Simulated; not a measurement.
Results of a calculation; reference values are marked as such.
Polarisability of the zinc ion Zn+, [Ar] 3d10 4s1, at imaginary frequency. Level of theory: non-relativistic Kohn-Sham, LDA (Slater exchange, Perdew-Wang correlation), spin-unpolarised, spherical densities, point nucleus (a radial shooting solver on a logarithmic mesh with Libxc functionals). Response by self-consistent Sternheimer equations with the Hartree and adiabatic LDA kernel.

w (hartree),alpha1(iw) (bohr^3),alpha2(iw) (bohr^5)
0.00266,16.57,74.22
0.0143,16.53,74.14
0.0360,16.29,73.71
0.0697,15.59,72.35
0.118,14.10,69.15
0.186,11.73,63.05
0.280,8.917,53.44
0.413,6.323,41.07
0.605,4.302,28.23
0.892,2.856,17.39
1.35,1.840,9.675
2.12,1.113,4.844
3.59,0.5894,2.098
6.94,0.2393,0.7012
17.5,0.05494,0.1325

Static values: alpha1 = 16.57 bohr^3 (2.455 angstrom^3; uncoupled 24.46), alpha2 = 74.22 bohr^5, alpha3 = 695.7 bohr^7. C6 = 69.14, C8 = 1818, triple-dipole C9 = 779.7 atomic units. One-pole (London) frequency 4 C6 / (3 alpha1^2) = 0.336 hartree, against 0.516 for minus the highest occupied eigenvalue. The dipole shielding factor is 0.967, as the force sum rule N/Z = 0.967 demands.

Timing: the run behind this took 0.36 s on one thread (processor not recorded).
